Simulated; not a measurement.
La+, 56 electrons, occupied as [Kr] 4d10 5s2 5p5 5d2 6s1 (not the ground configuration).

Method: non-relativistic Kohn-Sham, r2SCAN, spin-polarised, spherical densities, point nucleus; open shells are filled with parallel spins first (spin-orbit coupling, left out, can overturn this in heavy ions); meta-GGA in the generalised Kohn-Sham scheme; relativity is left out, which matters for an element this heavy; computed with a radial shooting solver on a logarithmic mesh with Libxc functionals.

Energy parts (eV):
part                      energy
total                 -223759.14
kinetic                223685.71
electron-nucleus      -529107.70
Hartree                 87019.63
exchange-correlation    -5356.79

Orbitals (lengths in bohr, moments of r in powers of bohr; r(90%) holds 90 % of the orbital's charge):
1s up: occ. 1; eigenvalue (eV) -36992.48; <r^2> 0.0009499; <r^4> 2.281e-06; r(90%) 0.0474
1s down: occ. 1; eigenvalue (eV) -36992.39; <r^2> 0.0009499; <r^4> 2.281e-06; r(90%) 0.0474
2s up: occ. 1; eigenvalue (eV) -5750.097; <r^2> 0.01531; <r^4> 0.0003969; r(90%) 0.175
2s down: occ. 1; eigenvalue (eV) -5749.956; <r^2> 0.01531; <r^4> 0.0003969; r(90%) 0.175
2p up: occ. 3; eigenvalue (eV) -5428.915; <r^2> 0.01146; <r^4> 0.0002565; r(90%) 0.157
2p down: occ. 3; eigenvalue (eV) -5428.761; <r^2> 0.01146; <r^4> 0.0002565; r(90%) 0.157
3s up: occ. 1; eigenvalue (eV) -1242.323; <r^2> 0.1021; <r^4> 0.01571; r(90%) 0.438
3s down: occ. 1; eigenvalue (eV) -1242.246; <r^2> 0.1021; <r^4> 0.01571; r(90%) 0.438
3p up: occ. 3; eigenvalue (eV) -1104.047; <r^2> 0.09691; <r^4> 0.01480; r(90%) 0.432
3p down: occ. 3; eigenvalue (eV) -1103.936; <r^2> 0.09690; <r^4> 0.01480; r(90%) 0.432
3d up: occ. 5; eigenvalue (eV) -847.4931; <r^2> 0.07990; <r^4> 0.01147; r(90%) 0.406
3d down: occ. 5; eigenvalue (eV) -847.3348; <r^2> 0.07990; <r^4> 0.01147; r(90%) 0.406
4s up: occ. 1; eigenvalue (eV) -259.3723; <r^2> 0.5261; <r^4> 0.4014; r(90%) 0.979
4s down: occ. 1; eigenvalue (eV) -259.0903; <r^2> 0.5264; <r^4> 0.4014; r(90%) 0.980
4p up: occ. 3; eigenvalue (eV) -207.6939; <r^2> 0.5649; <r^4> 0.4760; r(90%) 1.02
4p down: occ. 3; eigenvalue (eV) -207.4074; <r^2> 0.5648; <r^4> 0.4750; r(90%) 1.02
4d up: occ. 5; eigenvalue (eV) -117.6346; <r^2> 0.6756; <r^4> 0.7420; r(90%) 1.14
4d down: occ. 5; eigenvalue (eV) -117.2866; <r^2> 0.6732; <r^4> 0.7333; r(90%) 1.14
5s up: occ. 1; eigenvalue (eV) -45.0749; <r^2> 2.968; <r^4> 12.87; r(90%) 2.33
5s down: occ. 1; eigenvalue (eV) -42.9686; <r^2> 2.929; <r^4> 12.50; r(90%) 2.31
5p up: occ. 3; eigenvalue (eV) -30.9580; <r^2> 3.713; <r^4> 20.88; r(90%) 2.63
5p down: occ. 2; eigenvalue (eV) -28.6267; <r^2> 3.625; <r^4> 19.73; r(90%) 2.60
5d up: occ. 2; eigenvalue (eV) -10.7654; <r^2> 7.642; <r^4> 100.3; r(90%) 3.91
6s up: occ. 1; eigenvalue (eV) -8.8782; <r^2> 18.13; <r^4> 472.7; r(90%) 5.75
5d down: occ. 0; eigenvalue (eV) -7.7256; <r^2> 7.617; <r^4> 107.4; r(90%) 3.94

The highest occupied level is 6s up at -8.878 eV. The density falls to 0.001 e/bohr^3 at r = 4.88 bohr. Virial ratio -V/T = 2.00033. The spin density at the nucleus is 6.755 e/bohr^3 (1s -0.128, 2s -0.051, 3s 0.079, 4s 0.624, 5s -1.285, 6s 7.516). Spin moment in Bohr magnetons: 4. Summed over all electrons, <r^2> = 70.57 bohr^2, which gives a Langevin (diamagnetic) susceptibility term of -55.9 x 10^-6 cm^3/mol.

Run on one thread of a shared host, so times are rough (Arm Neoverse V2): 0.16 s of CPU time, 0.16 s wall, 10 iterations on 2648 mesh points.
